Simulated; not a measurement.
Results of a calculation; reference values are marked as such.
All-electron atom: Ir2+ in [Kr] 4d10 4f14 5s1 5p6 5d7 5f1 (not the ground configuration).

Level of theory: scalar-relativistic Kohn-Sham, r2SCAN, spin-polarised, spherical densities, finite nucleus; open shells are filled with parallel spins first (spin-orbit coupling, left out, can overturn this in heavy ions); meta-GGA in the generalised Kohn-Sham scheme; Fermi nuclear charge, rms radius 5.4032 fm (a radial shooting solver on a logarithmic mesh with Libxc functionals).

Energy parts (eV):
part                       energy
total                  -484931.13
kinetic                 538915.25
electron-nucleus      -1200980.33
Hartree                 186538.00
exchange-correlation     -9404.04

Orbitals (lengths in bohr, moments of r in powers of bohr; r(90%) holds 90 % of the orbital's charge):
\begin{tabular}{lrrrrr}
orbital & occ. & eigenvalue (eV) & <1/r> & r(90%) & <r^4> \\ \hline
1s up & 1 & -76230.25 & 92.15 & 0.0318 & 4.817e-07 \\
1s down & 1 & -76230.08 & 92.15 & 0.0318 & 4.817e-07 \\
2s up & 1 & -13388.29 & 21.61 & 0.114 & 0.00007128 \\
2s down & 1 & -13387.85 & 21.61 & 0.114 & 0.00007128 \\
2p up & 3 & -11634.02 & 19.36 & 0.108 & 0.00005710 \\
2p down & 3 & -11633.63 & 19.36 & 0.108 & 0.00005710 \\
3s up & 1 & -3165.298 & 8.018 & 0.279 & 0.002585 \\
3s down & 1 & -3165.151 & 8.018 & 0.279 & 0.002584 \\
3p up & 3 & -2649.996 & 7.346 & 0.286 & 0.002820 \\
3p down & 3 & -2649.809 & 7.346 & 0.286 & 0.002819 \\
3d up & 5 & -2081.355 & 6.916 & 0.269 & 0.002178 \\
3d down & 5 & -2081.019 & 6.916 & 0.269 & 0.002178 \\
4s up & 1 & -705.6266 & 3.415 & 0.607 & 0.05906 \\
4s down & 1 & -705.0323 & 3.413 & 0.607 & 0.05899 \\
4p up & 3 & -535.8546 & 3.095 & 0.653 & 0.07872 \\
4p down & 3 & -535.2863 & 3.095 & 0.652 & 0.07842 \\
4d up & 5 & -326.1875 & 2.765 & 0.714 & 0.1118 \\
4d down & 5 & -325.4864 & 2.767 & 0.713 & 0.1107 \\
4f up & 7 & -93.5240 & 2.317 & 0.866 & 0.2593 \\
4f down & 7 & -92.5199 & 2.327 & 0.857 & 0.2486 \\
5s up & 1 & -130.3304 & 1.378 & 1.39 & 1.649 \\
5s down & 0 & -126.1953 & 1.384 & 1.39 & 1.639 \\
5p up & 3 & -85.8616 & 1.180 & 1.62 & 2.964 \\
5p down & 3 & -81.7006 & 1.180 & 1.62 & 2.988 \\
5d up & 5 & -34.2063 & 0.8640 & 2.26 & 11.20 \\
5d down & 2 & -30.6457 & 0.8495 & 2.32 & 12.43 \\
5f up & 1 & -6.3447 & 0.2273 & 7.91 & 1580 \\
6s up & 0 & -26.6454 & 0.5399 & 3.44 & 60.03 \\
6s down & 0 & -24.5491 & 0.5255 & 3.50 & 64.34 \\
6p up & 0 & -17.7006 & 0.4198 & 4.38 & 156.5 \\
6p down & 0 & -16.0716 & 0.4133 & 4.39 & 159.1 \\
6d up & 0 & -9.3921 & 0.2655 & 6.74 & 869.9 \\
\end{tabular}

The highest occupied level is 5f up at -6.345 eV. The configuration is held as typed, so some empty levels lie below it. Spin moment in Bohr magnetons: 5.

Run on one thread of a shared host, so times are rough (Intel(R) Xeon(R) Platinum 8259CL CPU @ 2.50GHz): 0.41 s of CPU time, 0.41 s wall, 12 iterations on 2299 mesh points.
